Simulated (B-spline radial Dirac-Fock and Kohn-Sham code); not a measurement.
# Elastic and transport cross sections of tennessine for electrons

Level of theory: relativistic (Dirac) partial waves in the static field of the Dirac-Fock atom with Furness-McCarthy exchange, without polarisation or absorption potentials; a B-spline atomic structure program. σ_tr1 and σ_tr2 weight the cross section with 1 − P₁ and 1 − P₂ of cos θ; "backward" is the share scattered beyond 90°.

| energy (eV) | σ (a₀²) | σ_tr1 (a₀²) | σ_tr2 (a₀²) | σ/σ_tr1 | backward (%) |
| --- | --- | --- | --- | --- | --- |
| 43500 | 2.07 | 0.0327 | 0.0594 | 63.4 | 0.38 |
| 45500 | 2.02 | 0.0307 | 0.0560 | 65.9 | 0.37 |
| 50000 | 1.92 | 0.0268 | 0.0493 | 71.5 | 0.34 |
| 65200 | 1.65 | 0.0183 | 0.0344 | 90.0 | 0.27 |
| 68100 | 1.61 | 0.0172 | 0.0325 | 93.5 | 0.26 |
| 72300 | 1.56 | 0.0158 | 0.0299 | 98.5 | 0.25 |
| 74500 | 1.53 | 0.0151 | 0.0287 | 101 | 0.24 |
| 100000 | 1.30 | 0.00994 | 0.0193 | 131 | 0.18 |
| 108000 | 1.25 | 0.00891 | 0.0174 | 140 | 0.17 |
| 113000 | 1.22 | 0.00835 | 0.0163 | 146 | 0.16 |
| 114000 | 1.22 | 0.00825 | 0.0162 | 147 | 0.16 |
| 200000 | ? | ? | ? | ? | ? |
| 300000 | 0.779 | 0.00210 | 0.00442 | 371 | 0.055 |

Q: Fill in the row for 200 keV.

A: σ = 0.922 a₀², σ_tr1 = 0.00372 a₀², σ_tr2 = 0.00759 a₀², σ/σ_tr1 = 248, backward 0.088 %. The ratio σ/σ_tr1 is roughly the number of elastic collisions that randomise the direction.

Values without a named source are computed, but for edge energies of neutral atoms, which are taken from tables.
